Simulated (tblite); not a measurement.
C8H36Si25 (nanocrystal Si surface) at step 3 of a GFN2-xTB optimisation (tblite, gas phase), coordinates in Å:

```
  1 Si   -2.576    0.089   -2.517
  2 Si   -0.018   -2.651   -2.646
  3 Si   -1.216   -1.218    3.883
  4 Si   -2.572   -0.088    2.525
  5 Si    0.018   -2.648    2.643
  6 Si   -2.571   -2.521    0.087
  7 Si   -0.003    0.002    0.005
  8 Si   -1.331   -1.333   -1.330
  9 Si   -1.215   -3.886    1.221
 10 Si    0.020    2.647   -2.652
 11 Si   -1.212    1.226   -3.891
 12 Si   -0.019    2.651    2.650
 13 Si   -2.575    2.523   -0.092
 14 Si   -1.216    3.889   -1.222
 15 Si   -1.330    1.328    1.327
 16 Si    2.579   -0.087   -2.522
 17 Si    1.215   -1.222   -3.887
 18 Si    2.573    0.089    2.522
 19 Si    2.576   -2.521   -0.080
 20 Si    1.209   -3.880   -1.227
 21 Si    1.326   -1.331    1.329
 22 Si    1.215    1.225    3.888
 23 Si    2.569    2.518    0.082
 24 Si    1.335    1.336   -1.327
 25 Si    1.205    3.882    1.222
 26 C    -3.358    1.323   -1.324
 27 H    -3.964    1.985   -1.985
 28 H    -4.100    0.723   -0.723
 29 C     0.002    0.002   -4.685
 30 H    -0.633   -0.645   -5.360
 31 H     0.634    0.643   -5.361
 32 C    -3.359   -1.324    1.322
 33 H    -3.965   -1.987    1.987
 34 H    -4.100   -0.722    0.722
 35 C    -0.002   -4.686   -0.002
 36 H     0.634   -5.360    0.640
 37 H    -0.632   -5.358   -0.646
 38 C     3.357    1.320    1.326
 39 H     3.966    1.985    1.989
 40 H     4.097    0.721    0.720
 41 C     3.366   -1.323   -1.323
 42 H     3.964   -1.987   -1.981
 43 H     4.100   -0.725   -0.726
 44 C    -0.004    0.005    4.686
 45 H    -0.632    0.641    5.358
 46 H     0.635   -0.644    5.360
 47 C    -0.003    4.686   -0.001
 48 H     0.634    5.362   -0.644
 49 H    -0.633    5.359    0.643
 50 H    -3.583   -0.699   -3.267
 51 H    -0.861   -3.485   -3.475
 52 H    -1.983   -1.984    4.899
 53 H    -3.583    0.697    3.267
 54 H     0.860   -3.483    3.478
 55 H    -3.586   -3.271   -0.700
 56 H    -1.988   -4.896    1.984
 57 H     0.863    3.469   -3.477
 58 H    -1.984    1.989   -4.898
 59 H    -0.859    3.476    3.481
 60 H    -3.588    3.272    0.700
 61 H    -1.989    4.896   -1.980
 62 H     3.582    0.694   -3.265
 63 H     1.988   -1.982   -4.896
 64 H     3.585   -0.697    3.269
 65 H     3.586   -3.263    0.699
 66 H     1.985   -4.899   -1.985
 67 H     1.988    1.985    4.894
 68 H     3.588    3.268   -0.695
 69 H     1.990    4.901    1.986
```

**Question.** What are the forces on the atoms (eV/Å)?

**Answer.** 
```
  1 Si   -0.77   -0.01   -0.59
  2 Si   -0.40   -0.23   -0.54
  3 Si    0.11   -0.50    0.99
  4 Si   -1.04    0.06    0.22
  5 Si    0.30   -0.38    0.53
  6 Si   -1.08   -0.47    0.00
  7 Si    0.07   -0.03   -0.17
  8 Si    0.35    0.03   -0.11
  9 Si   -0.02   -0.95    0.35
 10 Si    0.22    0.37   -0.19
 11 Si   -0.15    0.21   -0.76
 12 Si   -0.35    0.23    0.36
 13 Si   -0.94    0.41    0.14
 14 Si    0.04    0.80   -0.43
 15 Si    0.20    0.18    0.16
 16 Si    0.73   -0.08   -0.29
 17 Si    0.03   -0.32   -0.77
 18 Si    0.88   -0.09    0.44
 19 Si    0.88   -0.40   -0.23
 20 Si    0.23   -1.01   -0.14
 21 Si   -0.22    0.01    0.14
 22 Si    0.00    0.30    0.84
 23 Si    1.16    0.59    0.34
 24 Si   -0.47   -0.22   -0.32
 25 Si    0.26    1.02    0.33
 26 C    -1.77    0.05    0.03
 27 H     0.03   -0.42    0.41
 28 H     0.47    0.64   -0.62
 29 C    -0.07   -0.09   -1.71
 30 H     0.65    0.68    0.37
 31 H    -0.58   -0.61    0.30
 32 C    -1.70    0.03    0.08
 33 H     0.06    0.46   -0.47
 34 H     0.48   -0.66    0.65
 35 C     0.09   -1.58    0.01
 36 H    -0.61    0.33   -0.63
 37 H     0.55    0.27    0.59
 38 C     1.73    0.18   -0.10
 39 H    -0.09   -0.48   -0.50
 40 H    -0.47    0.64    0.67
 41 C     1.41   -0.07    0.04
 42 H     0.06    0.35    0.34
 43 H    -0.33   -0.54   -0.54
 44 C     0.21   -0.20    1.58
 45 H     0.49   -0.50   -0.19
 46 H    -0.68    0.70   -0.39
 47 C     0.08    1.68   -0.01
 48 H    -0.64   -0.36    0.66
 49 H     0.56   -0.28   -0.61
 50 H    -0.19    0.19    0.12
 51 H    -0.35   -0.32   -0.33
 52 H     0.17    0.17    0.14
 53 H    -0.21   -0.17   -0.10
 54 H     0.32   -0.28    0.29
 55 H    -0.14    0.15    0.22
 56 H     0.15   -0.18   -0.15
 57 H     0.45    0.42   -0.41
 58 H     0.13   -0.13   -0.21
 59 H    -0.42    0.38    0.38
 60 H    -0.14   -0.15   -0.22
 61 H     0.12    0.22    0.12
 62 H     0.31   -0.10    0.03
 63 H    -0.13    0.13   -0.21
 64 H     0.17    0.19   -0.12
 65 H     0.23    0.07   -0.14
 66 H    -0.18   -0.13    0.18
 67 H    -0.12   -0.12    0.22
 68 H     0.16   -0.13    0.20
 69 H    -0.24    0.05   -0.24
```

The GFN2-xTB geometry optimisation behind this (69 atoms in its input) took 40 s of wall time on 4 threads of Intel Xeon 6975P-C, with a peak memory of 0.13 GiB. The host was shared with other jobs.
